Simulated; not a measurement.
A set of 12 reactions (ligand exchange), with CCSD(T)/CBS values in kJ/mol:

| reaction | ΔE |
| --- | --- |
| `[SiH3]C1CO1` + `[SiH3]C#CS` → `[SiH3]C#CS[SiH3]` + `C1CO1` | -71.2 |
| `C[C](O)([AlH2])[SiH3]` + `O[SiH](O)[SiH3]` → `O[SiH]([SiH3])[O][AlH2]` + `CC(O)[SiH3]` | -183.8 |
| `B[N](C)[ZnH]` + `N=CO` → `BN=CO` + `C[NH][ZnH]` | 59.9 |
| `[SiH3]OB(S)S` + `[OH][Mg][O][SiH3]` → `[SiH3][O][Mg][O][SiH3]` + `OB(S)S` | -35.1 |
| `[CH3][AlH][CH2][GeH3]` + `N=C1O[SiH2]1` → `[GeH3]/[N]=C1\O[SiH2]1` + `[CH3][AlH][CH3]` | -12.7 |
| `C[SiH2]B1N[SiH2]1` + `C[NH][AlH2]` → `C[SiH2][N](C)[AlH2]` + `B1N[SiH2]1` | -57.9 |
| `[SiH3]BCl` + `C[O][In]([OH])[OH]` → `C[O][In]([OH])[O][SiH3]` + `BCl` | -121.4 |
| `N[SiH2]OCO` + `[OH][SnH3]` → `N[SiH2][O][SnH3]` + `OCO` | -29.0 |
| `OCCN[SiH3]` + `C[O][Al]([OH])[F]` → `C[O][Al]([F])[O][SiH3]` + `NCCO` | -62.6 |
| `OB[NH][AlH2]` + `BCS` → `BCSBO` + `[NH2][AlH2]` | -2.8 |
| `B/C=C(\F)Cl` + `CN[SiH3]` → `BN(C)[SiH3]` + `C=C(F)Cl` | -112.0 |
| `[BH2][GeH2][O][SiH2]F` + `CCCO` → `BOCCC` + `F[SiH2][O][GeH3]` | -164.5 |

Calculated with an electronic-structure code (gas phase, PBE0-D4/def2-TZVP geometries, no zero-point term in ΔE). CBS: MP2 limit from def2 TZ/QZ plus the TZ coupled-cluster correction, frozen cores. This one scheme is used for every species. Double bonds are as drawn, so ΔE can hold a change between cis and trans. Functionals use def2-TZVPP. B3LYP here is the variant with VWN-RPA as its local correlation; programs differ in this. Elements past krypton have def2 core potentials. For Ge, In, Mg, Sn outer-core shells are correlated without core-valence functions, which leaves a few kJ/mol of doubt a bond. Scalar relativity is left out up to krypton. Each species was taken in one conformer, which may not be the lowest. Close contacts that the SMILES don't draw, and that count in the energies: S···B 2.14 Å in `BCSBO`.

Task: Give the mean, mean absolute and largest difference (level minus CCSD(T)/CBS, kJ/mol) for: r2SCAN-D4, PBE0-D4, ωB97X-V, ωB97M-V, B2PLYP, PBE, B3LYP, HF/def2-TZVPP, MP2/def2-TZVPP, SCS-MP2/def2-TZVPP, CCSD/def2-TZVPP, MP2/def2-QZVPP, HF/CBS(def2), CCSD/CBS(def2). (Estimate.)

Result: the program gave:
```csv
level,mean,mean absolute,largest
r2SCAN-D4,0.5,5.1,-10.4
PBE0-D4,3.3,6.7,16.0
ωB97X-V,1.3,3.1,5.9
ωB97M-V,0.5,3.0,-6.8
B2PLYP,-1.1,4.5,-8.7
PBE,5.6,10.9,29.9
B3LYP,0.8,7.1,-16.6
HF/def2-TZVPP,-3.1,13.3,48.2
MP2/def2-TZVPP,-2.8,4.3,-8.1
SCS-MP2/def2-TZVPP,-2.7,4.5,-11.1
CCSD/def2-TZVPP,0.2,2.9,10.5
MP2/def2-QZVPP,-3.1,4.0,-8.4
HF/CBS(def2),-4.0,14.2,49.2
CCSD/CBS(def2),0.0,2.2,9.7
```

The largest T1 diagnostic in the set is 0.017, for `N=C1O[SiH2]1` (customary mark 0.02).

CCSD(T)/CBS is a level of theory with its own doubt, and the functionals carry their triple-zeta basis error, so these figures describe this set and don't rank the functionals.

Wall-clock times of runs on species here (4 to 15 atoms): PBE0-D4/def2-TZVPP single point (48 runs), 0.55 to 12 s each on 2 to 4 threads, plus one NVIDIA H100 GPU for one of the runs; B97M-V/def2-TZVPP single point (33 runs), 1.7 to 25 s each on 2 to 4 threads; CCSD(T)/def2-QZVPP single point (10 runs), 3.1 s to 9.2 min each on 2 to 4 threads, plus one NVIDIA H100 GPU for 6 of the runs; PBE0-D4/def2-TZVP vibrational analysis (32 runs), 3.1 s to 4.9 min each on 2 to 4 threads, plus one NVIDIA H100 GPU for one of the runs. They ran on various AMD EPYC, Arm Neoverse and Intel Xeon processors (where recorded). Some hosts and some GPUs were shared, so the times are rough. The program was a development build.
